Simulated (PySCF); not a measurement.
**EPR parameters of C6H9N2**

Compound: C6H9N2 (doublet state).
Atom-mapped SMILES: `[H]/[N:2]=[C:3]1\[CH2:4][C@@H:5]2[CH:6][NH:7][C@H:8]1[CH2:9]2` (hydrogens: H1 on N2; H10, H11 on C4; H12 on C5; H13 on C6; H14 on N7; H15 on C8; H16, H17 on C9)

Structure used (GFN2-xTB), in Å, numbered top down from 1:
```
atom  x, y, z in Å
H1     2.4656    1.7526    0.4959
N2     1.5449    1.6692    0.9232
C3     0.8638    0.6825    0.5344
C4     1.1522   -0.3959   -0.4885
C5    -0.2411   -1.0558   -0.6571
C6    -1.1402   -0.0093   -1.2289
N7    -1.3392    0.9135   -0.2173
C8    -0.5720    0.4608    0.9433
C9    -0.7255   -1.0532    0.8007
H10    1.8689   -1.1139   -0.0867
H11    1.5574    0.0136   -1.4165
H12   -0.2267   -2.0109   -1.1757
H13   -1.1442    0.2996   -2.2582
H14   -1.3413    1.9032   -0.4263
H15   -0.8866    0.9422    1.8647
H16   -0.0843   -1.6098    1.4803
H17   -1.7587   -1.3764    0.9029
```

The hyperfine couplings belong to this conformer and change with its torsions.

Method used: UKS B3LYP, pcH-1 on C H N, non-relativistic, mean-field spin-orbit, GIAO in PySCF 2.14.0. Isolated species at its GFN2-xTB geometry, gas phase. Couplings are sensitive to structure, and on GFN2-xTB geometries they can be far from those on DFT ones. No stability test was run, so a lower SCF solution isn't excluded.

```json
{
  "g1, g2, g3": "2.00230, 2.00281, 2.00327",
  "g_iso": "2.00279",
  "Form of g": "rhombic: the two nearest values differ by 47 % of g3 − g1",
  "⟨S²⟩": "0.7535 (exact 0.7500)",
  "α and β electrons": "30, 29",
  "HOMO–LUMO gap, α and β orbitals": "3.76, 6.03 eV",
  "Basis functions": "290"
}
```

Hyperfine couplings atom by atom, in mT; T1 to T3 are the principal values of the dipolar part (MHz turned into mT with g_iso):

| atom | isotope | a_iso | T1 | T2 | T3 | Mulliken spin population |
| --- | --- | --- | --- | --- | --- | --- |
| H1 | 1H | -0.02 | -0.06 | -0.03 | 0.09 | 0.00 |
| N2 | 14N | 0.08 | -0.05 | -0.04 | 0.09 | 0.03 |
| C3 | 13C | 0.27 | -0.10 | -0.01 | 0.12 | 0.00 |
| C4 | 13C | 2.62 | -0.14 | -0.13 | 0.27 | 0.03 |
| C5 | 13C | -0.43 | -0.08 | -0.06 | 0.14 | -0.04 |
| C6 | 13C | 5.74 | -2.39 | -2.38 | 4.78 | 0.82 |
| N7 | 14N | 1.23 | -0.40 | -0.37 | 0.77 | 0.16 |
| C8 | 13C | -0.09 | -0.08 | -0.04 | 0.12 | 0.00 |
| C9 | 13C | 0.11 | -0.12 | -0.04 | 0.15 | 0.02 |
| H10 | 1H | 0.33 | -0.10 | -0.06 | 0.16 | 0.01 |
| H11 | 1H | -0.12 | -0.16 | -0.07 | 0.22 | 0.00 |
| H12 | 1H | 0.25 | -0.17 | -0.13 | 0.30 | 0.00 |
| H13 | 1H | -1.03 | -1.14 | -0.02 | 1.16 | -0.03 |
| H14 | 1H | 0.69 | -0.45 | -0.20 | 0.65 | 0.00 |
| H15 | 1H | -0.01 | -0.10 | -0.09 | 0.19 | 0.00 |
| H16 | 1H | -0.05 | -0.08 | -0.06 | 0.15 | 0.00 |
| H17 | 1H | -0.04 | -0.14 | -0.10 | 0.23 | 0.00 |

The Mulliken spin populations are largest on C6 (+0.82) and N7 (+0.16). The angles at C6 add up to 351.2°, so it is slightly pyramidal.

Axes: g2 points within 13° of the C6–N7 bond and g3 points within 15° of the C5–C6 bond.

Under fast tumbling the dipolar parts average out, and these isotropic splittings remain (the largest six): 1 × 14N (N7, I = 1, 3 lines) with 1.23 mT, 1 × 1H (H13, I = 1/2, 2 lines) with 1.03 mT, 1 × 1H (H14, I = 1/2, 2 lines) with 0.69 mT, 1 × 1H (H10, I = 1/2, 2 lines) with 0.33 mT, 1 × 1H (H12, I = 1/2, 2 lines) with 0.25 mT and 1 × 1H (H11, I = 1/2, 2 lines) with 0.12 mT.

The 13C coupling of C6 (161.0 MHz) shows only in satellite lines or after enrichment, since that isotope makes up about 1.07 % of natural carbon.

The spin density at the nucleus, in bohr⁻³, is negative for C5 (-0.0108), H13 (-0.0065) and C8 (-0.0023), for instance. A restricted open-shell determinant has no negative spin density anywhere; here it arises because α and β orbitals differ (spin polarisation).

Cost: the PySCF run behind this (17 atoms in its input) took 80 s of wall time on one thread of Arm Neoverse V2, with a peak memory of 0.97 GiB. The host was shared with other jobs, which can slow a run.
